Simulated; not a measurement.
Results of a calculation; reference values are marked as such.
Problem. The bohrium ion Bh+, 106 electrons, occupied as [Rn] 5f14 6d4 7s2. Level of theory: Dirac Kohn-Sham, PBE, spin-unpolarised, spherical densities, point nucleus; open shells are shared between the two j in proportion to 2j + 1 (a radial shooting solver on a logarithmic mesh with Libxc functionals). Some entries of the table are withheld. Estimate them.

orbital,occ.,eigenvalue (eV),<r^2> (bohr^2),<r> (bohr)
1s1/2,2,-170175.9,0.0001634,0.01063
2s1/2,2,-33828.12,0.002345,0.04373
2p1/2,2,-32726.82,0.001551,0.03450
2p3/2,4,-24306.29,0.002705,0.04706
3s1/2,2,-8941.322,0.01541,0.1153
3p1/2,2,-8450.704,0.01362,0.1074
3p3/2,4,-6435.089,0.01962,0.1297
3d3/2,4,-5726.201,0.01444,0.1109
3d5/2,6,-5364.060,0.01597,0.1171
4s1/2,2,-2487.103,0.06965,0.2480
4p1/2,2,-2258.745,0.06829,(1)
4p3/2,4,-1695.256,0.09296,(2)
4d3/2,4,-1355.439,0.08907,0.2781
4d5/2,6,-1260.617,0.09626,0.2894
4f5/2,6,-813.4256,0.08409,0.2696
4f7/2,8,-786.0947,0.08730,0.2749
5s1/2,2,-616.7745,0.2754,0.4960
5p1/2,2,-519.3388,0.2899,0.5077
5p3/2,4,-364.5200,0.3936,0.5921
5d3/2,4,-227.0857,0.4570,0.6347
5d5/2,6,-204.7721,0.4963,0.6615
6s1/2,2,-107.0267,1.234,1.052
6p1/2,2,-75.1597,1.470,1.145
5f5/2,6,-47.3905,0.7956,0.8212
6p3/2,4,-47.2400,2.194,1.397
5f7/2,8,-43.3075,0.8404,0.8432
7s1/2,2,-15.0375,8.105,(3)
6d3/2,1.6,-14.1075,4.522,1.972
6d5/2,2.4,-12.2531,5.231,2.118
7p1/2,0,-9.0734,12.28,3.294
7p3/2,0,-6.5371,18.79,4.081

Solution. 
(1) 4p1/2 <r> (bohr): 0.2445
(2) 4p3/2 <r> (bohr): 0.2860
(3) 7s1/2 <r> (bohr): 2.688

Run time: the calculation behind this took 0.27 s of wall time on one thread (processor not recorded).
